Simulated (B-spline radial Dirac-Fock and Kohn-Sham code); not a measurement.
Method: Dirac-Fock energy differences between relaxed states, corrected for Breit and QED terms. Computed with a radial B-spline solver. Correlation energy is missing from these numbers.

Q: An atom or ion in its tabulated ground configuration has these computed binding energies (the last is its least bound level). Which is it?

| level | binding energy (eV) |
| --- | --- |
| 1s | 62774.1 |
| 2s | 13402.4 |
| 2p1/2 | 12926.7 |
| 2p3/2 | 11940.7 |
| 3s | 5136.7 |
| 3p3/2 | 4694.6 |
| 3d | 4427.0 |

A: Tm⁵⁰⁺: Z = 69 with 19 electrons, [Ar] 3d1. The hydrogen-like estimate √(E/Ry) = 67.9 for the K level lies 1.1 below Z (screening lowers it, relativity raises it); the outermost level, at 4427.0 eV, fixes the charge.

Q: An atom or ion in its tabulated ground configuration has these computed binding energies (the last is its least bound level). Which is it?

| level | binding energy (eV) |
| --- | --- |
| 1s | 27482.9 |
| 2p1/2 | 4485.3 |
| 2p3/2 | 4294.4 |
| 3s | 1454.7 |
| 3p1/2 | 1337.2 |
| 3p3/2 | 1299.6 |
| 3d | 1101.9 |

A: Cd²²⁺: Z = 48 with 26 electrons, [Ar] 3d8. The hydrogen-like estimate √(E/Ry) = 44.9 for the K level lies 3.1 below Z (screening lowers it, relativity raises it); the outermost level, at 1101.9 eV, fixes the charge.

Q: Identify the element and charge state from the binding energies below (tabulated ground configuration; the least bound level is included).

| level | binding energy (eV) |
| --- | --- |
| K | 142204.7 |
| L2 | 26926.5 |
| N4 | 1354.1 |
| O2 | 646.7 |
| O4 | 418.8 |
| O5 | 403.4 |
| P2,3 | 247.2 |

A: Fm¹⁴⁺: Z = 100 with 86 electrons, [Xe] 4f14 5d10 5f5 6s2 6p1. The hydrogen-like estimate √(E/Ry) = 102.2 for the K level lies 2.2 above Z (screening lowers it, relativity raises it); the outermost level, at 247.2 eV, fixes the charge.

Q: Identify the element and charge state from the binding energies below (tabulated ground configuration; the least bound level is included).

```tsv
level	binding energy (eV)
L3	9443.4
M1	2696.2
M2	2464.6
N4	399.4
N5	389.3
N6,7	194.4
O2,3	189.5
```

A: Lu¹⁰⁺: Z = 71 with 61 electrons, [Kr] 4d10 4f12 5s2 5p1.
